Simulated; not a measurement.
Species: Zn I. Configuration: [Ar] 3d10 4s2. Calculated with a radial shooting solver on a logarithmic mesh with Libxc functionals: scalar-relativistic Kohn-Sham, PBEsol, spin-polarised, spherical densities, point nucleus.

Normalised radial functions P(r) = r R(r), r in bohr:

r,3p,4s,4p
0.001926,0.0013,0.0180,0.0002
0.002569,0.0023,0.0234,0.0003
0.003453,0.0039,0.0303,0.0006
0.004606,0.0067,0.0387,0.0009
0.006143,0.0113,0.0489,0.0016
0.00826,0.0195,0.0609,0.0028
0.01102,0.0328,0.0736,0.0047
0.01469,0.0545,0.0860,0.0078
0.0196,0.0892,0.0955,0.0127
0.02635,0.1444,0.0981,0.0206
0.03514,0.2233,0.0879,0.0318
0.04687,0.3307,0.0593,0.0471
0.06301,0.4652,0.0067,0.0661
0.08405,0.5952,-0.0629,0.0843
0.1121,0.6727,-0.1328,0.0947
0.1495,0.6193,-0.1691,0.0858
0.201,0.3480,-0.1302,0.0451
0.2681,-0.1370,-0.0034,-0.0259
0.3576,-0.7193,0.1661,-0.1071
0.4808,-1.1722,0.2756,-0.1587
0.6412,-1.2613,0.2179,-0.1372
0.8552,-1.0059,-0.0098,-0.0364
1.141,-0.6042,-0.3117,0.1164
1.534,-0.2605,-0.5636,0.2824
2.045,-0.0800,-0.6611,0.4129
2.728,-0.0157,-0.5949,0.4827
3.668,-0.0016,-0.4106,0.4717
4.892,-0.0001,-0.2161,0.3896
6.525,0.0000,-0.0827,0.2712
8.703,0.0000,-0.0210,0.1512
11.7,0.0000,-0.0029,0.0633
15.61,0.0000,-0.0002,0.0201

3p: eigenvalue -83.256 eV, 1 radial node at r = 0.250 bohr, <r> = 0.714 bohr, 90 % of the charge inside 1.10 bohr. 4s: eigenvalue -5.998 eV, 3 radial nodes at r = 0.0650, 0.270, 0.847 bohr, <r> = 2.64 bohr, 90 % of the charge inside 4.09 bohr. 4p (empty): eigenvalue -1.075 eV, 2 radial nodes at r = 0.244, 0.922 bohr, <r> = 4.29 bohr, 90 % of the charge inside 7.07 bohr.

Timing: the run behind this took 0.22 s of wall time on one thread (processor not recorded).
